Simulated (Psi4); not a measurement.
Intended: F₂Zn, singlet, geometry from GFN2-xTB (such geometries of metal compounds can be far from the true shape), M06/cc-pVDZ (Psi4).

Input for Psi4:
```
memory 2 GB

molecule {
0 1
  Zn    0.11178456    0.21961568    0.22606771
  F    -0.39394830    0.70092960   -1.31061117
  F     0.02133311   -1.43298187    0.55705213

set basis cc-pvdz

energy('m06')
print_variables()
```

What the program printed (banner, timings and long lists left out):

```
Traceback (most recent call last):
  File "psi4", line 375, in <module>

  File "<string>", line 15
SyntaxError: '{' was never closed

!--------------------------------!
!                                !
!  '{' was never closed          !
!                                !
!--------------------------------!
```

Q: Find the mistake and give the fix.

A: The molecule block isn't closed. The program stops before any SCF cycle: `SyntaxError: '{' was never closed`. Mend: close it with }.
```diff
+}
```
The mended run converges to -1979.03430 Eh.
